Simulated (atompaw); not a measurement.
Scattering properties, PAW (atompaw) potential for Lr (Z = 103)

* Element: Lr
* Generator: atompaw 4.2.0.5
* Type: PAW
* Functional: PBE
* Relativity: scalar-relativistic
* Frozen core: [Xe] 4f14 5d10
* Valence charge: 25
* Reference configuration: 5f13.5 6s2 6p6 6d0.5 7s2 7p1
* Partial waves: 6s (bound): rc 1.55 bohr; 7s (bound): rc 2.25 bohr; 6p (bound): rc 1.80 bohr; 7p (bound): rc 2.90 bohr; 6d (bound): rc 2.90 bohr; 6d channel at 1.4 Ry: rc 2.90 bohr; 5f (bound): rc 1.40 bohr; 5f channel at 0.95 Ry: rc 1.40 bohr
* Local potential: bessel scheme, radius 2.00 bohr
* Core correction: smooth core density matched at 2.75 bohr
* Augmentation charge: gaussian compensation charge, radius 2.75 bohr; PAW radius 2.90 bohr; waves and projectors: custom polynom vanderbiltortho

The phase is arctan(r·u′/u) with u = r·R(r), unwrapped; energies in Ry, scanned from -8 to 5 Ry. A pole is an energy at which the radial function vanishes at the test radius. The pseudo phase is shifted by a multiple of π to meet the all-electron one at the reference energy, and phase errors are pseudo minus all-electron; the curves can meet again beyond the range given. Levels narrower than the energy grid can be missing from the lists of poles. n/a: not evaluated, since a narrow level or a reset projector energy made the automatic matching unsafe.

```tsv
channel	radius (bohr)	reference energy (Ry)	poles, all-electron	poles, pseudo	unbroken range about the reference energy with phases within 0.05 rad	phase error 1 Ry above the reference energy (rad)
s	2.91	-0.51	1.44	1.42	n/a	n/a
p	2.91	-0.15	-2.40, 3.48	-2.40, 3.23	below 4.5	-0.015
d	2.91	-0.26	0.49	0.50	the whole range	+0.000
f	2.91	-1.25	-1.22, 3.58	-1.22, 3.60	the whole range	+0.000
```

Phases in the p channel:

```csv
E (Ry),all-electron,pseudo
-8.00,1.442,1.442
-7.52,1.438,1.438
-7.04,1.433,1.432
-6.56,1.427,1.426
-6.08,1.420,1.419
-5.60,1.412,1.411
-5.12,1.402,1.402
-4.64,1.391,1.390
-4.16,1.375,1.374
-3.68,1.352,1.351
-3.20,1.308,1.307
-2.72,1.050,1.049
-2.24,-1.678,-1.678
-1.76,-1.779,-1.779
-1.28,-1.840,-1.841
-0.80,-1.915,-1.915
-0.32,-2.041,-2.041
0.16,-2.322,-2.323
0.64,-3.128,-3.138
1.12,-4.062,-4.078
1.60,-4.404,-4.417
2.08,-4.546,-4.559
2.56,-4.624,-4.639
3.04,-4.676,-4.694
3.52,-4.716,-4.739
4.00,-4.750,-4.782
4.48,-4.782,-4.831
4.96,-4.818,-4.900
```

The atompaw run behind this needed 7.9 s (wall time) on one thread (processor not recorded).
